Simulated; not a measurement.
Basis-set extrapolation for CH$_{7}$AlBNOSi (PBE0-D4/def2-TZVP geometry, frozen core). Multiplicity 1, RHF reference.

```tsv
	def2-TZVPP	def2-QZVPP
HF	-726.901720	-726.927166
MP2 correlation	-0.907793	-0.973240
CCSD(T) correlation	-1.000716	not run
```

Energies in hartree. Use E(X) = E(∞) + A·exp(−7.88·√X) for Hartree–Fock and E(X) = E(∞) + B·X^(−2.97) for correlation, with X = 3 and 4, and add CCSD(T) minus MP2 of the smaller set to the MP2 limit.

Question: What is the CCSD(T) energy at the basis-set limit?

Answer: HF limit: -726.927166 + (-0.025446) × 0.13774 = -726.93067. MP2 limit: -0.973240 + (-0.065447) × 0.74074 = -1.02172. Higher-order term: -1.000716 − (-0.907793) = -0.09292. Total: -728.04531 hartree, 375.1 kJ/mol below CCSD(T)/def2-TZVPP.

Wall-clock times of runs on this molecule (13 atoms): PBE0-D4/def2-TZVPP single point, 3.9 s; CCSD(T)/def2-TZVPP single point, 14 min. They ran on 4 threads of Arm Neoverse V2. The hosts were shared, so the times are rough. The program was a development build.
